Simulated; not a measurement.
The numbers below are computed, except where a source is named.
Trend from Be2+ to Ra2+: ionisation energy by Delta-SCF between NIST ground configurations, and size. Level of theory: Dirac Kohn-Sham, PBE, spin-unpolarised, spherical densities, finite nucleus; open shells fill j = l - 1/2 first; Fermi nuclear charge, rms radius of each element as measured or else 0.836 A^(1/3) + 0.57 fm (a radial shooting solver on a logarithmic mesh with Libxc functionals).

| species | configuration | IE (eV) | NIST (eV) | kind | -e(HOMO) (eV) | outermost | <r> outermost (bohr) |
|---|---|---|---|---|---|---|---|
| Be2+ | [He] | 158.78 | 153.90 | theory | 132.28 (1s1/2) | 1s1/2 | 0.417 |
| Mg2+ | [Ne] | 81.079 | 80.144 | exp. | 66.603 (2p3/2) | 2s1/2 | 0.695 |
| Ca2+ | [Ar] | 51.118 | 50.913 | exp. | 42.926 (3p3/2) | 3p3/2 | 1.26 |
| Sr2+ | [Kr] | 42.849 | 42.884 | exp. | 36.129 (4p3/2) | 4p3/2 | 1.56 |
| Ba2+ | [Xe] | 35.753 | 35.844 | exp. | 30.244 (5p3/2) | 5p3/2 | 1.92 |
| Ra2+ | [Rn] | 32.099 | 31 | theory | 27.097 (6p3/2) | 6p3/2 | 2.13 |

Reference values: NIST Atomic Spectra Database (exp. = measured, semi-emp. = semi-empirical, theory = theoretical value adopted there). Spin polarisation and multiplet splitting are left out, so open shells lie too high by an amount that depends on their filling.

Beside tabulated values, note that spin-unpolarised runs miss the spin-polarisation part of the exchange energy of open shells.

Run times: 12 timed runs behind this took 0.03 to 0.23 s of wall time each (median 0.11 s), on one thread (processor not recorded).
